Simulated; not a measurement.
A set of 12 reactions (group exchange), with CCSD(T)/CBS values in kJ/mol:

```json
{"reaction": "`CCS[SiH3]` + `C=C[SiH](F)F` → `C=C[Si](F)(F)[SiH3]` + `CCS`", "ΔE": "65.8"}
{"reaction": "`Cl[CH2][GeH2][SeH]` + `C#C` → `C#[C][GeH2][CH2]Cl` + H₂Se", "ΔE": "41.1"}
{"reaction": "`COC[SeH]` + `B[CH2][GeH3]` → `B[CH2][GeH2][SeH]` + `COC`", "ΔE": "-94.8"}
{"reaction": "`[AlH2][CH2][AlH2]` + `ClCCl` → `[AlH2][CH2]C(Cl)Cl` + `[AlH3]`", "ΔE": "40.6"}
{"reaction": "`N[SiH2]CCl` + `C[O][AlH2]` → `C[O][AlH][CH2]Cl` + `N[SiH3]`", "ΔE": "-2.5"}
{"reaction": "`C[Se]P` + `[Cl][SnH3]` → `C[Se][SnH2][Cl]` + PH₃", "ΔE": "-67.7"}
{"reaction": "`C[N](C)[SnH]([OH])[F]` + CH₄ → `[CH3][SnH]([OH])[F]` + `CNC`", "ΔE": "15.3"}
{"reaction": "`[CH3][Ge]([CH3])([CH3])[Br]` + CH₄ → `[CH3][Ge]([CH3])([CH3])[CH3]` + HBr", "ΔE": "123.1"}
{"reaction": "`C[O][GeH]([CH3])[SiH3]` + `[CH3][GaH][SiH3]` → `[CH3][Ga]([SiH3])[GeH]([CH3])[SiH3]` + CH₃OH", "ΔE": "-23.7"}
{"reaction": "`O[SiH2][SiH2][SiH2]F` + CH₄ → `C[SiH2][SiH2][SiH2]F` + H₂O", "ΔE": "83.1"}
{"reaction": "`[CH3][Ge]([CH3])([CH3])[Br]` + `C#N` → `[CH3][Ge]([CH3])([CH3])[C]#N` + HBr", "ΔE": "62.2"}
{"reaction": "`B[SiH2]OC` + `C[AsH]C` → `B[SiH2][AsH]C` + `COC`", "ΔE": "106.7"}
```

Computed with an electronic-structure code on PBE0-D4/def2-TZVP structures; ΔE is electronic, products minus reactants. CCSD(T)/CBS is the MP2 limit (def2-TZVPP, def2-QZVPP) plus CCSD(T) − MP2 in def2-TZVPP, frozen cores. This one scheme is used for every species. DFT in def2-TZVPP. Elements past krypton have def2 core potentials. For As, Br, Ga, Ge, Se, Sn outer-core shells are correlated without core-valence functions, which leaves a few kJ/mol of doubt a bond. Scalar relativity is left out up to krypton. One conformer a species, not always the lowest. Close contacts that the SMILES don't draw, and that count in the energies: Cl···Al 2.53 Å in `[AlH2][CH2]C(Cl)Cl`; Cl···Al 2.55 Å in `C[O][AlH][CH2]Cl`.

(1) Give the mean, mean absolute and largest difference (level minus CCSD(T)/CBS, kJ/mol) for: PBE-D4, r2SCAN-D4, PBE0-D4, ωB97M-V, B2PLYP, PBE, r2SCAN, PBE0, MP2/def2-TZVPP, CCSD/def2-TZVPP, MP2/def2-QZVPP, SCS-MP2/def2-QZVPP, MP2/CBS(def2), CCSD/CBS(def2). (Estimate.)

The largest T1 diagnostic in the set is 0.014, for `C#N` (customary mark 0.02).

CCSD(T)/CBS is a level of theory with its own doubt, and the functionals carry their triple-zeta basis error, so these figures describe this set and don't rank the functionals.

Results:

(1) The calculation gave: 
```csv
level,mean,mean absolute,largest
PBE-D4,-3.9,7.2,-23.9
r2SCAN-D4,0.0,4.1,-8.9
PBE0-D4,-2.9,5.4,-16.8
ωB97M-V,0.8,2.5,7.9
B2PLYP,2.1,3.7,9.2
PBE,-3.2,6.8,-21.7
r2SCAN,0.4,4.4,8.4
PBE0,-2.1,5.2,-14.6
MP2/def2-TZVPP,0.9,2.9,8.6
CCSD/def2-TZVPP,-0.1,3.8,6.5
MP2/def2-QZVPP,1.6,2.7,10.0
SCS-MP2/def2-QZVPP,2.7,3.8,9.2
MP2/CBS(def2),1.8,3.7,10.8
CCSD/CBS(def2),0.8,1.8,4.3
```

Wall times of runs on species here (2 to 19 atoms): PBE0-D4/def2-TZVPP single point (43 runs), 0.2 to 13 s each on 2 to 4 threads, plus one NVIDIA H100 GPU for 6 of the runs; B97M-V/def2-TZVPP single point (33 runs), 0.55 to 29 s each on 2 to 4 threads, plus one NVIDIA H100 GPU for 3 of the runs; MP2/def2-QZVPP single point (31 runs), 4.4 to 37 s each on 2 to 4 threads, plus one NVIDIA H100 GPU for 8 of the runs; PBE0-D4/def2-TZVP vibrational analysis (31 runs), 0.8 s to 6.6 min each on 2 to 4 threads, plus one NVIDIA H100 GPU for 3 of the runs. They ran on various AMD EPYC, Arm Neoverse and Intel Xeon processors (where recorded). Some hosts and some GPUs were shared, so the times are rough. The program was a development build.
